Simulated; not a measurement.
**Nudged elastic band run: CH6NOSi, charge +1**

The input (input.yaml):

```yaml
crystal:
  periodic: [false, false, false]
  atoms:
    - { symbol: "N", position_ang: [-0.931625, 0.785549, 0.330516] }
    - { symbol: Si, position_ang: [0.003506, -0.846211, 0.45738] }
    - { symbol: C, position_ang: [1.303836, -0.31176, -0.891246] }
    - { symbol: O, position_ang: [1.138168, 0.790575, -1.355342] }
    - { symbol: H, position_ang: [-0.941313, 1.352194, 1.186576] }
    - { symbol: H, position_ang: [-1.901335, 0.709282, 0.002026] }
    - { symbol: H, position_ang: [-0.377724, 1.301313, -0.399006] }
    - { symbol: H, position_ang: [0.511354, -0.922082, 1.845918] }
    - { symbol: H, position_ang: [-0.951528, -1.901644, 0.050602] }
    - { symbol: H, position_ang: [2.146673, -0.957215, -1.227404] }
total_charge: 1
basis:
  gaussian: { orbitals: def2-SVP }
hamiltonian:
  xc: pbe0
neb:
  order_check: false
  images: 7
  f_tol: 0.03
  max_iterations: 54
  initial_path: idpp
  spring: 20.0
  final_atoms:
    - { symbol: "N", position_ang: [-0.88321907, 0.81780767, 0.38072985] }
    - { symbol: Si, position_ang: [0.06551026, -0.80407364, 0.52403192] }
    - { symbol: C, position_ang: [1.17706459, -0.39546202, -1.02246604] }
    - { symbol: O, position_ang: [0.94503986, 0.66387409, -1.55395156] }
    - { symbol: H, position_ang: [-1.88806536, 0.72245773, 0.19327793] }
    - { symbol: H, position_ang: [-0.43136916, 1.26133247, -0.45953945] }
    - { symbol: H, position_ang: [-0.77897794, 1.45755151, 1.17687565] }
    - { symbol: H, position_ang: [0.75015232, -0.76860525, 1.83596768] }
    - { symbol: H, position_ang: [-0.92940598, -1.8832921, 0.33263084] }
    - { symbol: H, position_ang: [1.97328248, -1.07158946, -1.40753682] }
```

Run as:

```bash
$ dft run input.yaml --threads 1 --pin off --max-ram 2048MiB --backend cpu --events-out ev --progress --plain --runs-dir out
```

Output, in part (warnings, iteration lines, the closing report on the highest movable image, with atoms numbered from 0):

```
NEB end point (image 0): max|allowed force component| = 1.301e-2 eV/Å (the criterion of neb.relax_end_points is 1.000e-2)
NEB end point (image 8): max|allowed force component| = 7.770e-3 eV/Å (the criterion of neb.relax_end_points is 1.000e-2)
NEB iter   1: max|band force component| = 5.654e-1 eV/Å  barrier→ = 0.1516 eV  barrier← = 0.1517 eV  Δτ_max = 0.1314 Å  (242 SCF iters)
NEB iter   2: max|band force component| = 2.513e-1 eV/Å  barrier→ = 0.1129 eV  barrier← = 0.1129 eV  CI = image 4  Δτ_max = 0.1979 Å  (214 SCF iters)
NEB iter   3: max|band force component| = 1.488e0 eV/Å  barrier→ = 0.1726 eV  barrier← = 0.1726 eV  CI = image 2  Δτ_max = 0.0998 Å  (206 SCF iters)
NEB iter   4: max|band force component| = 3.935e-1 eV/Å  barrier→ = 0.1071 eV  barrier← = 0.1071 eV  CI = image 4  Δτ_max = 0.1019 Å  (210 SCF iters)
NEB iter   5: max|band force component| = 1.257e-1 eV/Å  barrier→ = 0.1066 eV  barrier← = 0.1066 eV  CI = image 4  Δτ_max = 0.0202 Å  (205 SCF iters)
NEB iter   6: max|band force component| = 5.371e-2 eV/Å  barrier→ = 0.1066 eV  barrier← = 0.1066 eV  CI = image 4  Δτ_max = 0.0165 Å  (181 SCF iters)
NEB iter   7: max|band force component| = 3.468e-2 eV/Å  barrier→ = 0.1066 eV  barrier← = 0.1066 eV  CI = image 4  Δτ_max = 0.0071 Å  (189 SCF iters)
NEB iter   8: max|band force component| = 1.954e-2 eV/Å  barrier→ = 0.1066 eV  barrier← = 0.1066 eV  CI = image 4  Δτ_max = 0.0000 Å  (354 SCF iters)
Total energy: -12527.82924762 eV, -460.3892331824 hartree
Atom 0 at    -0.770084     0.900029     0.456579 Å, force     0.000711     0.002037    -0.002252 eV/Å
Atom 1 at     0.135460    -0.766320     0.531565 Å, force     0.000274    -0.000893     0.000862 eV/Å
Atom 2 at     0.998116    -0.568832    -1.193066 Å, force    -0.000218     0.000783    -0.000189 eV/Å
Atom 3 at     0.738480     0.457001    -1.768992 Å, force     0.000021    -0.001011    -0.000328 eV/Å
Atom 4 at    -1.353966     1.104556     1.277020 Å, force    -0.000551    -0.000039     0.000038 eV/Å
Atom 5 at    -1.368204     0.950158    -0.379611 Å, force     0.000845    -0.000157     0.001100 eV/Å
Atom 6 at    -0.099429     1.672617     0.343682 Å, force    -0.001023    -0.001056     0.000910 eV/Å
Atom 7 at     0.995840    -0.650918     1.732703 Å, force     0.000066    -0.000189    -0.000157 eV/Å
Atom 8 at    -0.957693    -1.762351     0.627697 Å, force    -0.000055     0.000078     0.000050 eV/Å
Atom 9 at     1.681491    -1.335940    -1.627556 Å, force    -0.000070     0.000449    -0.000034 eV/Å
Dipole moment:    -0.522245     0.176709     0.747704 e Å
```

The run converged. Another band between the same ends (7 images) ends at a top of the same energy, where a vibrational analysis finds 1 clearly imaginary mode. Limits of this set-up: the dipole of an ion depends on the origin.

Final band (atoms are numbered from 1 in the order of the input):

```
image  path coordinate (Å)  energy (eV)  dihedral H5–N1–Si2–C3 (°)
    0                 0.00        0.000                       -117
    1                 0.43        0.012                       -132
    2                 0.86        0.048                       -149
    3                 1.30        0.090                       -165
    4                 1.73        0.107                        180
    5                 2.16        0.090                        165
    6                 2.59        0.048                        149
    7                 3.01        0.012                        132
    8                 3.44        0.000                        117
```

Time of the run: 5.9 min on 1 thread of Arm Neoverse N1, on a shared host, peak memory 0.18 GiB.
